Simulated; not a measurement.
`CN1[SiH2][SiH2]1` and `CN1[SiH2][SiH]1F` differ in one atom or group.

PBE0-D4/def2-TZVP geometries, multiplicity 1.

```tsv
property	`CN1[SiH2][SiH2]1`
HOMO energy (PBE0/def2-TZVPP) / eV	-7.01
zero-point energy (PBE0-D4/def2-TZVP) / kJ/mol	202.9
HOMO–LUMO gap (B3LYP/def2-TZVPP) / eV	6.09
HOMO–LUMO gap (PBE/def2-TZVPP) / eV	4.45
HOMO energy (PBE/def2-TZVPP) / eV	-5.77
HOMO–LUMO gap (PBE0/def2-TZVPP) / eV	6.52
```

Problem. What does the change do to each property? (Best estimate.)

Solution. The calculation gave: 
| property | `CN1[SiH2][SiH]1F` | shift |
| --- | --- | --- |
| HOMO energy (PBE0/def2-TZVPP) / eV | -7.30 | -0.29 |
| zero-point energy (PBE0-D4/def2-TZVP) / kJ/mol | 191.0 | -11.9 |
| HOMO–LUMO gap (B3LYP/def2-TZVPP) / eV | 6.38 | 0.29 |
| HOMO–LUMO gap (PBE/def2-TZVPP) / eV | 4.82 | 0.37 |
| HOMO energy (PBE/def2-TZVPP) / eV | -6.17 | -0.40 |
| HOMO–LUMO gap (PBE0/def2-TZVPP) / eV | 6.79 | 0.27 |

B3LYP here is the variant with VWN-RPA as its local correlation; programs differ in this.

Positive LUMOs are unbound, so they and the gaps depend on the basis.

Wall times of runs on species here (11 atoms): PBE0-D4/def2-TZVPP single point (2 runs), 3.6 to 5 s each; PBE0-D4/def2-TZVP vibrational analysis (2 runs), 2.6 to 3.5 min each. They ran on 2 to 4 threads of Arm Neoverse V1 (where recorded). Some hosts were shared, so the times are rough. The program was a development build.
